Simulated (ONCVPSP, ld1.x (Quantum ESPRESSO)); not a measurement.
**Hardness and transferability of assorted potentials**

Generated with ld1.x 7.5 (TM, RRKJ, ultrasoft, PAW), atompaw 4.2 or ONCVPSP 4.0.1. The cutoff is in Ry: for ld1.x and atompaw files where the sum of valence levels is converged to 10 mRy in a Bessel basis, for ONCV files where the hardest occupied wave has 1 mHa per electron of residual kinetic energy. The error is the largest all-electron minus pseudo excitation energy over each file’s own test configurations (ionisations up to +4, promotions, holes and added fractions of an electron), all of which were solved. The labels leave out finer settings (local radius, basis sizes, second energies), which also bear on the numbers. Spin-polarised tests are not counted. The rows are a selection from randomly drawn settings: files with unsolved tests, undetermined cutoffs or missed reference levels are left out.

A true bound ghost makes a file unfit for plane-wave use even where its test errors are small: the radial tests pick states by their node count and pass the ghost by.

| element | potential | cutoff (Ry) | largest error (meV) | bound ghosts |
| --- | --- | --- | --- | --- |
| F | ONCV, LDA (Perdew-Wang 92), scalar-relativistic, rc 0.80/1.55/1.82 (spd), local s, core correction yes, reference 2s2 2p4, qcut 7.6/8/8.4, projectors 0/3/2 | 250 | +3184 | none |
| Ne | ONCV, PBE, scalar-relativistic, rc 0.50/0.95 (sp), local s, core correction yes, reference 2s2 2p4.5, qcut 14.9/13, projectors 0/2 | 1170 | +59 | none |
| Mg | ONCV, revPBE, scalar-relativistic, rc 0.95/0.95/0.95 (spd), local smoothed, core correction yes, reference 2s2 2p6 3s2, qcut 11.5/12.9/10.4, projectors 2/2/1 | 136 | -1.2 | none |
| Ni | ONCV, PBE, scalar-relativistic, rc 1.40/1.15/1.05 (spd), local smoothed, core correction yes, reference 3s2 3p6 3d8 4s2, qcut 9.4/15/12.3, projectors 3/3/2 | 141 | -4.9 | none |
| Rb | ONCV, PBE, scalar-relativistic, rc 2.75/2.50/2.30 (spd), local d, core correction no, reference 4s2 4p6 5s1, qcut 4.4/6.3/4.1, projectors 2/1/0 | 14 | -3.9 | none |
| Am | ONCV, PBE, scalar-relativistic, rc 2.25/2.90/1.10/1.70 (spdf), local smoothed, core correction yes, reference 5d10 5f7 6s2 6p6 7s1.5 7p0.5, qcut 6.2/3.7/15.4/10.4, projectors 2/2/2/2 | 105 | -265 | s, p |

Problem. Fill in the row for C: TM, PBE, non-relativistic, rc 0.74/2.45 (sp), local p, core correction yes, reference 2s2 2p2.

Solution. cutoff 140 Ry, largest error +1134 meV, bound ghosts: none.

Problem. Fill in the row for Re: ONCV, LDA (Perdew-Zunger), scalar-relativistic, rc 1.95/2.05/2.75 (spd), local smoothed, core correction yes, reference 5s2 5p6 5d5.5 6s1.5, qcut 6.2/8.2/6.6, projectors 3/2/2.

Solution. cutoff 35 Ry, largest error -12 meV, bound ghosts: none.

Problem. Fill in the row for Re: ONCV, PBE, scalar-relativistic, rc 2.00/1.15/1.55/0.90 (spdf), local smoothed, core correction yes, reference 4f14 5s2 5p6 5d5 6s2, qcut 6.2/6.9/6.6/20, projectors 2/2/3/2.

Solution. cutoff 339 Ry, largest error -19 meV, bound ghosts: s.

Run times: 9 timed runs behind this needed 1.6 to 11 s of wall time each (median 4.7 s), on one thread (processor not recorded).
